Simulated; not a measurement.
Values are calculated unless marked as measured or tabulated.
Species: the americium ion Am46+. Configuration: [Kr] 4d10 4f3.

Level of theory: scalar-relativistic Kohn-Sham, BLYP, spin-polarised, spherical densities, finite nucleus; open shells are filled with parallel spins first (spin-orbit coupling, left out, can overturn this in heavy ions); Fermi nuclear charge, rms radius 5.9048 fm (a radial shooting solver on a logarithmic mesh with Libxc functionals).

Energy parts (eV):
total: -789519.76
kinetic: 946739.91
electron-nucleus: -1906398.56
Hartree: 181470.06
exchange-correlation: -11331.17

Orbitals (lengths in bohr, moments of r in powers of bohr; r(max) is where P^2 peaks; r(90%) holds 90 % of the orbital's charge):
\begin{tabular}{lrrrrrr}
orbital & occ. & eigenvalue (eV) & <r^2> & <r> & r(max) & r(90%) \\ \hline
1s down & 1 & -127474.4 & 0.0002389 & 0.01301 & 0.007663 & 0.0242 \\
1s up & 1 & -127474.3 & 0.0002389 & 0.01301 & 0.007663 & 0.0242 \\
2s up & 1 & -25803.41 & 0.003553 & 0.05459 & 0.04596 & 0.0854 \\
2s down & 1 & -25803.20 & 0.003553 & 0.05459 & 0.04596 & 0.0854 \\
2p up & 3 & -21572.86 & 0.003230 & 0.05131 & 0.03961 & 0.0840 \\
2p down & 3 & -21572.66 & 0.003230 & 0.05131 & 0.03961 & 0.0840 \\
3s up & 1 & -8091.769 & 0.02253 & 0.1403 & 0.1301 & 0.206 \\
3s down & 1 & -8086.264 & 0.02251 & 0.1402 & 0.1300 & 0.206 \\
3p up & 3 & -6921.306 & 0.02434 & 0.1449 & 0.1335 & 0.216 \\
3p down & 3 & -6915.417 & 0.02432 & 0.1448 & 0.1334 & 0.216 \\
3d up & 5 & -5963.282 & 0.02024 & 0.1318 & 0.1092 & 0.203 \\
3d down & 5 & -5958.721 & 0.02021 & 0.1317 & 0.1091 & 0.203 \\
4s up & 1 & -3428.713 & 0.09455 & 0.2898 & 0.2818 & 0.412 \\
4s down & 1 & -3421.114 & 0.09467 & 0.2900 & 0.2819 & 0.412 \\
4p up & 3 & -3018.420 & 0.1072 & 0.3077 & 0.2993 & 0.440 \\
4p down & 3 & -3011.467 & 0.1074 & 0.3079 & 0.2994 & 0.441 \\
4d up & 5 & -2642.846 & 0.1095 & 0.3093 & 0.2967 & 0.451 \\
4d down & 5 & -2635.869 & 0.1097 & 0.3097 & 0.2968 & 0.452 \\
4f up & 3 & -2290.365 & 0.09350 & 0.2870 & 0.2461 & 0.428 \\
4f down & 0 & -2281.907 & 0.09381 & 0.2874 & 0.2464 & 0.429 \\
\end{tabular}

The highest occupied level is 4f up at -2290.4 eV. Spin moment in Bohr magnetons: 3. For comparison, the ionisation energy in NIST's Atomic Spectra Database is 2320 eV (theoretical). In exact Kohn-Sham theory the highest level is minus the ionisation energy; the functional's error, spin-orbit coupling or QED terms that a run lacks, the filling of open shells and the uncertainty of a tabulated value can all part the two. The electron density at the nucleus is 8.745e+06 e/bohr^3 (large components only). The spin density at the nucleus is -72.9 e/bohr^3 (1s 0.2, 2s -18.4, 3s -170.3, 4s 115.7).

Run time: the calculation behind this needed 0.28 s (wall time) on one thread (processor not recorded).
